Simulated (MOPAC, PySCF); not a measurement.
C10H10MgZn with the pieces (SMILES) c1cc[cH-]c1, neutral singlet in the gas phase. 

Z-matrix (Å, degrees):
```
Mg
C 1 2.3727
H 2 1.0897 1 122.05
C 2 1.4243 3 125.99 1 -90.99
H 4 1.0897 2 125.99 3 0.01
C 4 1.4243 5 125.99 2 178.04
H 6 1.0897 4 125.99 5 0.01
C 6 1.4242 7 125.99 4 178.06
H 8 1.0897 6 125.99 7 0.00
C 8 1.4243 9 125.99 6 178.06
H 10 1.0897 8 125.99 9 -0.02
Zn 1 2.4892 2 149.44 3 -0.17
C 12 2.3381 1 149.14 2 108.55
H 13 1.0891 12 121.60 1 -0.45
C 13 1.4243 14 126.00 12 -90.38
H 15 1.0891 13 125.99 14 0.04
C 15 1.4242 16 126.00 13 179.36
H 17 1.0891 15 125.99 16 0.03
C 17 1.4242 18 126.00 15 179.39
H 19 1.0891 17 126.00 18 -0.02
C 19 1.4243 20 125.99 17 179.37
H 21 1.0891 19 126.00 20 -0.04
```
Charge 0, spin multiplicity 1.

All levels are single points at this geometry (B3LYP-D3(BJ)/def2-SVP); Pople sets use spherical d functions. Orbital energies aren't observables, and empty levels follow the basis.

AM1 in MOPAC gives dipole (D) = 1.89.

Estimate the dipole (D) from each of these levels: B3LYP-D3(BJ)/def2-SVP in PySCF; PBE-D3(BJ)/def2-SVP in PySCF; ωB97X-D3(BJ)/def2-SVP in PySCF; HF/6-31G* (LANL2DZ on Zn) in PySCF; PM3 in MOPAC.


```csv
level,dipole (D)
B3LYP-D3(BJ)/def2-SVP in PySCF,1.05
PBE-D3(BJ)/def2-SVP in PySCF,0.94
ωB97X-D3(BJ)/def2-SVP in PySCF,0.94
HF/6-31G* (LANL2DZ on Zn) in PySCF,0.89
PM3 in MOPAC,0.58
```
